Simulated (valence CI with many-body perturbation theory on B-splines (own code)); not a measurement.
# Rf XCIX: electric-dipole lines

Calculated by configuration interaction combined with many-body perturbation theory (CI+MBPT): four valence electrons over a frozen Dirac-Fock core [He], radial functions for each j: 11 s, 11 p, 10 d, 8 f, 5 g, 2 h, with the one-electron correlation potential Σ1 (screened to all orders), the two-electron term Σ2, the three-electron term Σ3, Breit, model QED; selected single and double excitations, second order for the rest, scaled by the run's own slope (own B-spline code, finite nucleus).

The last digits are not significant, and no measured levels were compared; by estimate large intervals hold to a few tenths of a per cent, small ones and those within an open d or f shell to about a per cent. Among the levels kept, up to 1200 cm⁻¹ of a level comes from second order outside the variational space, and about a tenth of that is noise between levels of different J, which matters for small intervals.

Lines 151 to 200 of 600 in falling wavelength, among levels below 294650 × 10³ cm⁻¹, chosen from the strongest by gf and those to the six lowest levels. Wavelengths and rates use the calculated energies. Electric multipoles are in the length gauge with retardation, E1 and E2 with the static RPA response of the core. Weak lines are less certain than strong ones. Lines between different terms over intervals too small for the method are left out, as are lines whose strength nearly cancels. The highest levels of a list are the least certain.

Levels are named by their leading jj configuration (3d3/2^4 stands for four electrons in 3d with j = 3/2), which in mixed levels can hold well under half, so a name can repeat and another be missing. Letters in brackets count levels of one name in rising energy.

```csv
λ vac (nm),Upper,Lower,A (s⁻¹),S (a.u.)
0.5239,(2s 2p1/2 2p3/2 3p3/2) J=2 [a],(2s 2p1/2 2p3/2 3s) J=1 [a],2.23e+13,7.92e-03
0.5236,(2s 2p1/2 2p3/2 3d5/2) J=1 [b],(2p1/2^2 2p3/2 3s) J=1,1.40e+13,2.97e-03
0.5236,(2p1/2^2 2p3/2 3d3/2) J=0,(2p1/2^2 2p3/2 3p1/2) J=1,2.90e+13,2.06e-03
0.5225,(2s 2p1/2 2p3/2 3p3/2) J=3 [b],(2s 2p1/2 2p3/2 3s) J=2 [b],2.24e+13,1.10e-02
0.5223,(2s^2 2p3/2 3p3/2) J=3,(2s^2 2p3/2 3s) J=2,5.89e+13,2.90e-02
0.5221,(2s 2p1/2 2p3/2 3p3/2) J=4,(2s 2p1/2 2p3/2 3s) J=3,5.86e+13,3.70e-02
0.5219,(2s^2 2p1/2 3d3/2) J=1,(2s^2 2p1/2 3p1/2) J=1,1.44e+13,3.04e-03
0.5218,(2s^2 2p3/2 3p3/2) J=1,(2s^2 2p3/2 3s) J=2,9.99e+12,2.10e-03
0.5218,(2s 2p1/2 2p3/2 3d3/2) J=2 [b],(2s 2p1/2 2p3/2 3p1/2) J=3,9.63e+12,3.38e-03
0.5217,(2s 2p1/2 2p3/2 3p3/2) J=3 [a],(2s 2p1/2 2p3/2 3s) J=2 [a],5.82e+13,2.85e-02
0.5210,(2s 2p1/2 2p3/2 3d3/2) J=1 [d],(2s 2p1/2 2p3/2 3p1/2) J=2 [c],6.61e+12,1.38e-03
0.5210,(2s 2p1/2 2p3/2 3d3/2) J=2 [d],(2s 2p1/2 2p3/2 3p1/2) J=2 [c],8.82e+12,3.08e-03
0.5209,(2s 2p1/2 2p3/2 3p3/2) J=1 [b],(2s 2p1/2 2p3/2 3s) J=2 [b],4.59e+13,9.61e-03
0.5206,(2s 2p1/2 2p3/2 3p3/2) J=2 [d],(2s 2p1/2 2p3/2 3s) J=1 [c],2.85e+12,9.92e-04
0.5205,(2s 2p1/2 2p3/2 3d3/2) J=1 [d],(2s 2p1/2 2p3/2 3p1/2) J=1 [b],1.30e+13,2.71e-03
0.5205,(2s 2p1/2 2p3/2 3d3/2) J=2 [d],(2s 2p1/2 2p3/2 3p1/2) J=1 [b],4.50e+12,1.57e-03
0.5200,(2s 2p1/2 2p3/2 3p3/2) J=2 [d],(2s 2p1/2 2p3/2 3s) J=2 [c],2.23e+13,7.72e-03
0.5190,(2s 2p1/2 2p3/2 3p3/2) J=1 [c],(2s 2p1/2 2p3/2 3s) J=1 [c],2.38e+13,4.92e-03
0.5185,(2p1/2^2 2p3/2 3p3/2) J=2,(2p1/2^2 2p3/2 3s) J=1,2.79e+13,9.60e-03
0.5183,(2s^2 2p1/2 3p3/2) J=2,(2s^2 2p1/2 3s) J=1,6.03e+13,2.07e-02
0.5181,(2s 2p1/2 2p3/2 3p3/2) J=2 [b],(2s 2p1/2 2p3/2 3s) J=1 [a],4.67e+12,1.60e-03
0.5180,(2s 2p1/2 2p3/2 3p3/2) J=0 [a],(2s 2p1/2 2p3/2 3s) J=1 [a],4.99e+13,3.42e-03
0.5178,(2s 2p1/2 2p3/2 3p3/2) J=1 [a],(2s 2p1/2 2p3/2 3s) J=2 [a],1.09e+13,2.23e-03
0.5178,(2s 2p1/2^2 3p3/2) J=2,(2s 2p1/2^2 3s) J=1,5.92e+13,2.03e-02
0.5178,(2s^2 2p1/2 3p3/2) J=1,(2s^2 2p1/2 3s) J=1,2.05e+13,4.22e-03
0.5177,(2s 2p1/2 2p3/2 3d3/2) J=0 [b],(2s 2p1/2 2p3/2 3p1/2) J=1 [b],1.50e+13,1.03e-03
0.5172,(2s^2 2p1/2 3p3/2) J=1,(2s^2 2p1/2 3s) J=0,4.08e+13,8.36e-03
0.5170,(2s 2p1/2 2p3/2 3p3/2) J=1 [d],(2s 2p1/2 2p3/2 3s) J=2 [c],3.99e+12,8.15e-04
0.5162,(2s 2p1/2 2p3/2 3d3/2) J=2 [b],(2s 2p1/2 2p3/2 3p1/2) J=2 [a],4.28e+12,1.45e-03
0.5157,(2s 2p1/2 2p3/2 3p3/2) J=2 [d],(2s 2p1/2 2p3/2 3s) J=1 [b],3.38e+13,1.14e-02
0.5157,(2s 2p1/2 2p3/2 3p3/2) J=0 [b],(2s 2p1/2 2p3/2 3s) J=1 [b],4.79e+13,3.24e-03
0.5155,(2s 2p1/2 2p3/2 3p3/2) J=2 [b],(2s 2p1/2 2p3/2 3s) J=3,1.14e+13,3.86e-03
0.5153,(2p1/2^2 2p3/2 3p3/2) J=2,(2p1/2^2 2p3/2 3s) J=2,2.80e+13,9.46e-03
0.5148,(2s 2p1/2 2p3/2 3p3/2) J=1 [c],(2s 2p1/2 2p3/2 3s) J=0,3.07e+13,6.21e-03
0.5146,(2s^2 2p3/2 3p3/2) J=2,(2s^2 2p3/2 3s) J=1,3.13e+13,1.05e-02
0.5145,(2s 2p1/2^2 3p3/2) J=1,(2s 2p1/2^2 3s) J=1,2.10e+13,4.23e-03
0.5135,(2s 2p1/2 2p3/2 3p3/2) J=1 [d],(2s 2p1/2 2p3/2 3s) J=0,7.44e+12,1.49e-03
0.5130,(2s 2p1/2 2p3/2 3p3/2) J=2 [a],(2s 2p1/2 2p3/2 3s) J=2 [a],2.05e+13,6.82e-03
0.5127,(2s 2p1/2 2p3/2 3p3/2) J=1 [d],(2s 2p1/2 2p3/2 3s) J=1 [b],4.04e+13,8.06e-03
0.5126,(2s 2p1/2 2p3/2 3d3/2) J=1 [b],(2s 2p1/2 2p3/2 3p1/2) J=2 [a],9.26e+12,1.85e-03
0.5119,(2s 2p1/2 2p3/2 3p3/2) J=3 [b],(2s 2p1/2 2p3/2 3s) J=3,3.40e+13,1.57e-02
0.5114,(2s^2 2p3/2 3p3/2) J=2,(2s^2 2p3/2 3s) J=2,3.13e+13,1.03e-02
0.5078,(2p1/2^2 2p3/2 3p3/2) J=0,(2p1/2^2 2p3/2 3s) J=1,5.94e+13,3.84e-03
0.5075,(2s 2p1/2 2p3/2 3p3/2) J=2 [b],(2s 2p1/2 2p3/2 3s) J=2 [a],1.14e+13,3.68e-03
0.5050,(2s^2 2p3/2 3p3/2) J=0,(2s^2 2p3/2 3s) J=1,6.60e+13,4.20e-03
0.5015,(2s 2p1/2 2p3/2 3p3/2) J=3 [c],(2s 2p1/2 2p3/2 3s) J=2 [b],7.57e+12,3.30e-03
0.4934,(2s 2p1/2 2p3/2 3p3/2) J=2 [c],(2s 2p1/2 2p3/2 3s) J=1 [a],4.03e+12,1.20e-03
0.4929,(2s 2p1/2 2p3/2 3p3/2) J=1 [d],(2s 2p1/2 2p3/2 3s) J=2 [b],9.96e+12,1.77e-03
0.2116,(2s^2 2p1/2 4p1/2) J=1,(2s^2 2p1/2 3d3/2) J=1,2.47e+13,3.46e-04
0.2109,(2s 2p1/2^2 4p1/2) J=1,(2s 2p1/2^2 3d3/2) J=2,1.17e+14,1.63e-03
```

Timing: the calculation behind this took 1.7 min on one thread of AMD EPYC 7R43 (Zen 3). The host was shared with other jobs, which can slow a run.
